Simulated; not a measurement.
Born–Oppenheimer molecular dynamics of CH$_{3}$AgS (6 atoms, charge 0, multiplicity 1). It goes on from the last frame of an earlier run, with new velocities.

Method: RKS LDA/def2-SVP.

| Quantity | Value |
| --- | --- |
| ensemble | NVT, Nosé–Hoover chain |
| time step | 0.25 fs |
| steps asked | 150 |
| set temperature | 500 K |
| thermostat | time constant 20 fs, chain length 5 |
| masses | H 3.016 u |
| seed | 896927 |

First frame:

```xyz
6
Properties=species:S:1:pos:R:3
C -0.177 0.476 -0.555
S 0.069 -1.311 -0.173
Ag 1.847 -1.274 1.319
H -0.612 0.553 -1.547
H 0.802 1.019 -0.457
H -0.855 0.914 0.215
```

Q: What does the run give?

A: All steps were run.

| Property | Result |
| --- | --- |
| steps done | 150 |
| time covered | 37.5 fs |
| mean temperature over the second half | 695 K |
| spread of the potential energy over the second half | 5.2 meV per atom |
| mean potential energy of the second half above the start | 13.2 meV per atom |

The conserved energy stayed within 0.019 meV per atom of its start (net change 0.011 meV per atom), so the integration is sound. The mean temperature of the second half is 39 % above the set value. A run of 0.037 ps of so small a system gives no equilibrium averages.

Q: What happens to the structure?

A: The same pairs are bonded in the first frame and the last. Pairs count as bonded within 1.25 times the sum of covalent radii (0.12 Å more for H–H). This is one draw of velocities; another would differ in detail.

Q: How do temperature and energy run in time?

A: 
```tsv
time (fs)	T (K)	potential energy less start (eV)	conserved less start (meV/atom)
0	500	0.000	0.00
1.75	428	0.038	0.00
3.5	364	0.071	0.00
5.25	316	0.097	0.00
7	275	0.120	0.00
8.75	237	0.142	0.01
10.5	229	0.150	0.01
12.25	281	0.128	0.01
14	368	0.091	0.00
15.75	429	0.071	0.00
17.5	457	0.070	0.01
19.25	496	0.066	0.01
21	560	0.052	0.00
22.75	615	0.045	0.00
24.5	626	0.063	0.00
26.25	594	0.102	0.01
28	570	0.136	0.02
29.75	620	0.133	0.02
31.5	744	0.096	0.01
33.25	866	0.062	0.00
35	940	0.055	0.01
36.75	980	0.062	0.01
```

Run time: 3.4 min on 1 thread of Arm Neoverse V1, with other jobs on the host, peak memory 0.13 GiB.
